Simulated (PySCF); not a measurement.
Electron correlation in Db(64+) (dubnium, charge +64)

Starting occupation: [Kr] 4d5, 4d3/2 with m_j = -3/2, -1/2, +1/2, +3/2, 4d5/2 with m_j = +5/2. Calculation: PySCF 2.14, in an even-tempered Gaussian basis (15 s from 12 bohr⁻², ratio 2.8; 14 p from 16 bohr⁻², ratio 2.8; 9 d from 16 bohr⁻², ratio 2.8; 3 f from 60 bohr⁻², ratio 3); X2C-1e with screened-nucleus spin-orbit coupling, Gaussian nucleus. Frozen: [Ar] 3d10; 13 electrons correlated; the 86 highest virtual spinors left out.

MP2 pair energies summed by pair of shells (mhartree):

```tsv
pair	energy	share (%)
4p3/2-4p3/2	-74.41	24.3
4d3/2-4p3/2	-69.14	22.6
4d3/2-4d3/2	-37.09	12.1
4d5/2-4p3/2	-18.99	6.2
4d3/2-4s1/2	-17.73	5.8
4p1/2-4p3/2	-16.02	5.2
4d3/2-4d5/2	-15.09	4.9
4d3/2-4p1/2	-14.73	4.8
4p3/2-4s1/2	-14.59	4.8
4p1/2-4s1/2	-8.39	2.7
4s1/2-4s1/2	-5.74	1.9
4p1/2-4p1/2	-5.34	1.7
4d5/2-4s1/2	-4.39	1.4
4d5/2-4p1/2	-3.93	1.3
```

Total MP2 correlation energy: -305.57 mhartree.

At this charge the one-electron X2C treatment keeps the bare 1/r₁₂, with no two-electron picture change or Breit term. The effect here is smaller than on the frozen 1s shell.

Time and hardware: the PySCF run behind this took 0.51 s of wall time on one thread of Intel Xeon Platinum 8375C. The host was shared, so the time is rough. Work shared with other runs, such as the integrals, isn't counted.
